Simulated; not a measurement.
Reactions of `B[C](F)(Cl)[GeH3]`.

Computed with an electronic-structure code on PBE0-D4/def2-TZVP structures; ΔE is electronic, products minus reactants. CBS: MP2 limit from def2 TZ/QZ plus the TZ coupled-cluster correction, frozen cores. DFT in def2-TZVPP. For Ge outer-core shells are correlated without core-valence functions, which leaves a few kJ/mol of doubt a bond. Scalar relativity is left out up to krypton. One conformer a species, not always the lowest. Close contacts that the SMILES don't draw, and that count in the energies: Cl···B 2.11 Å in `B[C](F)(Cl)[GeH3]`; O···B 1.67 Å in `BC(O)CC`.

| reaction | CCSD(T)/CBS(def2) (kcal/mol) |
| --- | --- |
| `B[C](F)(Cl)[GeH3]` + `CB(C)F` → `BB(C)F` + `C[C](F)(Cl)[GeH3]` | 17.7 |
| `B[C](F)(Cl)[GeH3]` + `CC(=N)CF` → `BC(=N)CF` + `C[C](F)(Cl)[GeH3]` | 6.7 |
| `B[C](F)(Cl)[GeH3]` + `CCC(C)O` → `BC(O)CC` + `C[C](F)(Cl)[GeH3]` | 0.6 |
| `B[C](F)(Cl)[GeH3]` + `C[CH2][GeH2][CH3]` → `B[CH2][GeH2][CH3]` + `C[C](F)(Cl)[GeH3]` | ? |

Task: Fill in the missing values. (Estimate.)

Result: The calculation gave: `B[C](F)(Cl)[GeH3]` + `C[CH2][GeH2][CH3]` → `B[CH2][GeH2][CH3]` + `C[C](F)(Cl)[GeH3]`: -9.6 kcal/mol.

Largest T1 diagnostic: 0.013, for `B[C](F)(Cl)[GeH3]`.

Wall times of runs on species here: CCSD(T)/def2-TZVPP single point (10 runs), 9.5 s to 4.6 min each. They ran on 2 to 4 threads of various AMD EPYC, Arm Neoverse and Intel Xeon processors (where recorded), plus one NVIDIA H100 GPU for one of the runs. Some shared hosts and GPUs; development build.
